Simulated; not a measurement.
Values are calculated unless marked as measured or tabulated.
Task: Ionisation ladder of bohrium, from Bh to Bh15+. Each ion is in the ground configuration listed by NIST, and IE = E(next ion) - E(this ion). Level of theory: scalar-relativistic Kohn-Sham, PBE, spin-polarised, spherical densities, finite nucleus; open shells are filled with parallel spins first (spin-orbit coupling, left out, can overturn this in heavy ions); Fermi nuclear charge, rms radius 5.97 fm (estimated from 0.836 A^(1/3) + 0.57 fm) (a radial shooting solver on a logarithmic mesh with Libxc functionals).

species      configuration  IE, Delta-SCF (eV)  <r> HOMO (bohr)
Bh       [Rn] 5f14 6d5 7s2               9.492             2.18
Bh+      [Rn] 5f14 6d4 7s2              17.260             2.75
Bh2+     [Rn] 5f14 6d4 7s1              27.952             1.96
Bh3+         [Rn] 5f14 6d4              37.550             1.89
Bh4+         [Rn] 5f14 6d3              49.125             1.81
Bh5+         [Rn] 5f14 6d2                   ?             1.75
Bh6+         [Rn] 5f14 6d1                   ?             1.69
Bh7+             [Rn] 5f14              134.12            0.817
Bh8+             [Rn] 5f13              157.28            0.802
Bh9+             [Rn] 5f12              181.26             1.22
Bh10+            [Rn] 5f11              206.00             1.19
Bh11+            [Rn] 5f10                   ?             1.17
Bh12+             [Rn] 5f9              257.59             1.15
Bh13+             [Rn] 5f8                   ?             1.13
Bh14+             [Rn] 5f7              318.64             1.11
Bh15+             [Rn] 5f6              347.12             1.10

Estimate the withheld Delta-SCF values.

Result: Bh5+: 61.292 eV (NIST 62.1); Bh6+: 73.953 eV (NIST 74.9); Bh11+: 231.46 eV (NIST 228); Bh13+: 284.35 eV (NIST 281).

Run times: 17 timed runs behind this took 0.3 to 0.36 s of wall time each (median 0.32 s), on one thread (processor not recorded).
